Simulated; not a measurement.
# Nudged elastic band run: F$_{4}$GeH$_{3}$N

Input file:

```yaml
crystal:
  periodic: [false, false, false]
  atoms:
    - { symbol: Ge, position_ang: [-0.537616, -0.752035, -0.259266] }
    - { symbol: F, position_ang: [0.988129, -1.606874, -0.111595] }
    - { symbol: F, position_ang: [-1.517221, -2.117984, -0.731037] }
    - { symbol: F, position_ang: [-1.409247, -0.348435, 1.209729] }
    - { symbol: F, position_ang: [-0.808676, 0.223213, -1.69315] }
    - { symbol: H, position_ang: [1.649094, 0.642524, 0.465039] }
    - { symbol: "N", position_ang: [0.677046, 0.949573, 0.326957] }
    - { symbol: H, position_ang: [0.313741, 1.344609, 1.204615] }
    - { symbol: H, position_ang: [0.644551, 1.665308, -0.411292] }
basis:
  gaussian: { orbitals: def2-SVP }
hamiltonian:
  xc: pbe
neb:
  order_check: false
  images: 7
  f_tol: 0.05
  max_iterations: 60
  final_atoms:
    - { symbol: Ge, position_ang: [-0.78389504, -0.26584885, -0.25271417] }
    - { symbol: F, position_ang: [1.33101558, -1.38913751, 0.91041741] }
    - { symbol: F, position_ang: [-0.40004913, -1.52085676, -1.37216943] }
    - { symbol: F, position_ang: [-1.47113797, -0.81667694, 1.23061634] }
    - { symbol: F, position_ang: [-2.08557031, 0.59263474, -1.02777244] }
    - { symbol: H, position_ang: [1.44840874, -0.45189747, 0.69582484] }
    - { symbol: "N", position_ang: [0.63911934, 0.88974761, 0.02554122] }
    - { symbol: H, position_ang: [0.36536122, 1.65909878, 0.65277352] }
    - { symbol: H, position_ang: [0.95654856, 1.30283539, -0.86251728] }
  initial_path:
    images:
      - { positions_ang: [[-0.537616, -0.752035, -0.259266], [0.988129, -1.606874, -0.111595], [-1.517221, -2.117984, -0.731037], [-1.409247, -0.348435, 1.209729], [-0.808676, 0.223213, -1.69315], [1.649094, 0.642524, 0.465039], [0.677046, 0.949573, 0.326957], [0.313741, 1.344609, 1.204615], [0.644551, 1.665308, -0.411292]] }
      - { positions_ang: [[-0.59196247, -0.69734613, -0.24414257], [0.98830145, -1.5196113, 0.10050446], [-1.27699107, -2.02513116, -0.89306136], [-1.46568976, -0.5030371, 1.20558676], [-1.08996879, 0.28053559, -1.52177727], [1.57213555, 0.45315637, 0.49824654], [0.7133858, 0.96523766, 0.26864856], [0.3707328, 1.44562289, 1.08563893], [0.77985748, 1.60047219, -0.49964405]] }
      - { positions_ang: [[-0.64630894, -0.64265725, -0.22901914], [0.9884739, -1.4323486, 0.31260391], [-1.03676115, -1.93227832, -1.05508571], [-1.52213252, -0.65763921, 1.20144452], [-1.37126157, 0.33785818, -1.35040454], [1.4951771, 0.26378873, 0.53145407], [0.74972561, 0.98090232, 0.21034012], [0.4277246, 1.54663678, 0.96666287], [0.91516397, 1.53563638, -0.5879961]] }
      - { positions_ang: [[-0.70065541, -0.58796838, -0.21389571], [0.98864635, -1.3450859, 0.52470337], [-0.79653122, -1.83942548, -1.21711007], [-1.57857529, -0.81224131, 1.19730227], [-1.65255436, 0.39518078, -1.17903181], [1.41821865, 0.0744211, 0.56466161], [0.78606541, 0.99656697, 0.15203168], [0.48471641, 1.64765066, 0.8476868], [1.05047045, 1.47080057, -0.67634814]] }
      - { positions_ang: [[-0.75500188, -0.53327951, -0.19877229], [0.9888188, -1.25782321, 0.73680283], [-0.55630129, -1.74657264, -1.37913443], [-1.63501805, -0.96684342, 1.19316003], [-1.93384714, 0.45250337, -1.00765908], [1.3412602, -0.11494654, 0.59786914], [0.82240522, 1.01223163, 0.09372324], [0.54170821, 1.74866455, 0.72871074], [1.18577694, 1.40596476, -0.76470019]] }
      - { positions_ang: [[-0.76222517, -0.46642184, -0.21225776], [1.07436799, -1.29065178, 0.78020647], [-0.51723825, -1.69014367, -1.37739318], [-1.59404803, -0.9293018, 1.20252411], [-1.97177793, 0.48753621, -1.01268742], [1.36804734, -0.19918427, 0.62235807], [0.77658375, 0.98161063, 0.07667774], [0.49762146, 1.72627311, 0.70972643], [1.12846984, 1.38018242, -0.78915446]] }
      - { positions_ang: [[-0.76944846, -0.39956418, -0.22574323], [1.15991719, -1.32348036, 0.82361012], [-0.47817521, -1.6337147, -1.37565193], [-1.55307801, -0.89176018, 1.21188819], [-2.00970873, 0.52256906, -1.01771576], [1.39483447, -0.283422, 0.64684699], [0.73076228, 0.95098962, 0.05963223], [0.45353472, 1.70388167, 0.69074213], [1.07116275, 1.35440008, -0.81360874]] }
      - { positions_ang: [[-0.77667175, -0.33270652, -0.2392287], [1.24546638, -1.35630893, 0.86701376], [-0.43911217, -1.57728573, -1.37391068], [-1.51210799, -0.85421856, 1.22125227], [-2.04763952, 0.5576019, -1.0227441], [1.42162161, -0.36765974, 0.67133591], [0.68494081, 0.92036862, 0.04258673], [0.40944797, 1.68149022, 0.67175782], [1.01385566, 1.32861773, -0.83806301]] }
      - { positions_ang: [[-0.78389504, -0.26584885, -0.25271417], [1.33101558, -1.38913751, 0.91041741], [-0.40004913, -1.52085676, -1.37216943], [-1.47113797, -0.81667694, 1.23061634], [-2.08557031, 0.59263474, -1.02777244], [1.44840874, -0.45189747, 0.69582484], [0.63911934, 0.88974761, 0.02554122], [0.36536122, 1.65909878, 0.65277352], [0.95654856, 1.30283539, -0.86251728]] }
```

Launched with:

```bash
$ dft run input.yaml --threads 2 --pin off --max-ram 3072MiB --backend cpu --events-out ev --progress --plain --runs-dir out
```

Output, in part (warnings, iteration lines, the closing report on the highest movable image, with atoms numbered from 0):

```
NEB end point (image 0): max|allowed force component| = 5.970e-3 eV/Å (the criterion of neb.relax_end_points is 1.000e-2)
NEB end point (image 8): max|allowed force component| = 1.829e-2 eV/Å (the criterion of neb.relax_end_points is 1.000e-2)
NEB iter   1: max|band force component| = 6.270e0 eV/Å  barrier→ = 1.5651 eV  barrier← = 0.6513 eV  Δτ_max = 0.2000 Å  (248 SCF iters)
NEB iter   2: max|band force component| = 2.666e0 eV/Å  barrier→ = 1.1382 eV  barrier← = 0.2244 eV  Δτ_max = 0.1927 Å  (225 SCF iters)
NEB iter   3: max|band force component| = 2.821e0 eV/Å  barrier→ = 1.1229 eV  barrier← = 0.2090 eV  Δτ_max = 0.0951 Å  (218 SCF iters)
NEB iter   4: max|band force component| = 1.221e0 eV/Å  barrier→ = 1.0276 eV  barrier← = 0.1137 eV  Δτ_max = 0.1705 Å  (206 SCF iters)
NEB iter   5: max|band force component| = 8.697e-1 eV/Å  barrier→ = 1.0333 eV  barrier← = 0.1195 eV  Δτ_max = 0.0763 Å  (203 SCF iters)
NEB iter   6: max|band force component| = 3.117e-1 eV/Å  barrier→ = 1.0313 eV  barrier← = 0.1175 eV  CI = image 6  Δτ_max = 0.1890 Å  (204 SCF iters)
NEB iter   7: max|band force component| = 1.409e0 eV/Å  barrier→ = 1.0141 eV  barrier← = 0.1003 eV  CI = image 6  Δτ_max = 0.0947 Å  (211 SCF iters)
NEB iter   8: max|band force component| = 3.313e-1 eV/Å  barrier→ = 0.9997 eV  barrier← = 0.0859 eV  CI = image 6  Δτ_max = 0.1177 Å  (199 SCF iters)
NEB iter   9: max|band force component| = 2.741e-1 eV/Å  barrier→ = 0.9922 eV  barrier← = 0.0784 eV  CI = image 6  Δτ_max = 0.0377 Å  (199 SCF iters)
NEB iter  10: max|band force component| = 1.034e-1 eV/Å  barrier→ = 0.9916 eV  barrier← = 0.0777 eV  CI = image 6  Δτ_max = 0.0350 Å  (204 SCF iters)
NEB iter  11: max|band force component| = 4.152e-2 eV/Å  barrier→ = 0.9916 eV  barrier← = 0.0777 eV  CI = image 6  Δτ_max = 0.0000 Å  (400 SCF iters)
Total energy: -68890.63839400 eV, -2531.6842652277 hartree
Atom 0 at    -0.672170    -0.423860    -0.169027 Å, force     0.000978     0.001348     0.001576 eV/Å
Atom 1 at     1.035291    -1.277996     0.779394 Å, force     0.001340     0.005610    -0.000880 eV/Å
Atom 2 at    -0.403468    -1.596932    -1.414611 Å, force    -0.000591     0.000391    -0.001007 eV/Å
Atom 3 at    -1.531715    -0.878836     1.264216 Å, force     0.000473     0.000801    -0.000844 eV/Å
Atom 4 at    -1.903876     0.549150    -0.947880 Å, force     0.000246    -0.000766    -0.000522 eV/Å
Atom 5 at     1.294728    -0.203245     0.600622 Å, force    -0.001630    -0.001820     0.000787 eV/Å
Atom 6 at     0.717206     0.887875     0.063594 Å, force    -0.001838    -0.006962     0.001975 eV/Å
Atom 7 at     0.416810     1.673553     0.657398 Å, force     0.000945     0.000278     0.000762 eV/Å
Atom 8 at     1.046995     1.270190    -0.833705 Å, force     0.000076     0.001119    -0.001847 eV/Å
Dipole moment:     0.553270     0.800122     0.017519 e Å
```

The run converged. A vibrational analysis at the climbing image gives one clearly imaginary mode, 381i cm⁻¹: a first-order saddle point. The orbitals stay closed-shell, which can raise the energy where a bond breaks towards radicals; this wasn't checked here.

Final band (atoms are numbered from 1 in the order of the input):

| image | path coordinate (Å) | energy (kcal/mol) | Ge1–F2 (Å) | H6–N7 (Å) | F2–H6 (Å) |
| --- | --- | --- | --- | --- | --- |
| 0 | 0.00 | 0.0 | 1.76 | 1.03 | 2.41 |
| 1 | 0.59 | 0.4 | 1.76 | 1.03 | 2.41 |
| 2 | 1.19 | 3.3 | 1.77 | 1.03 | 2.33 |
| 3 | 1.78 | 6.1 | 1.78 | 1.03 | 2.30 |
| 4 | 2.38 | 7.2 | 1.78 | 1.03 | 2.24 |
| 5 | 2.97 | 11.1 | 1.85 | 1.05 | 1.73 |
| 6 | 3.57 | 22.9 | 2.13 | 1.35 | 1.12 |
| 7 | 3.86 | 21.6 | 2.36 | 1.56 | 1.00 |
| 8 | 4.16 | 21.1 | 2.66 | 1.70 | 0.97 |

Run time: 3.3 min on 2 threads of Intel(R) Xeon(R) Platinum 8175M CPU @ 2.50GHz (Skylake/Cascade Lake), with other jobs on the host, peak memory 0.19 GiB.
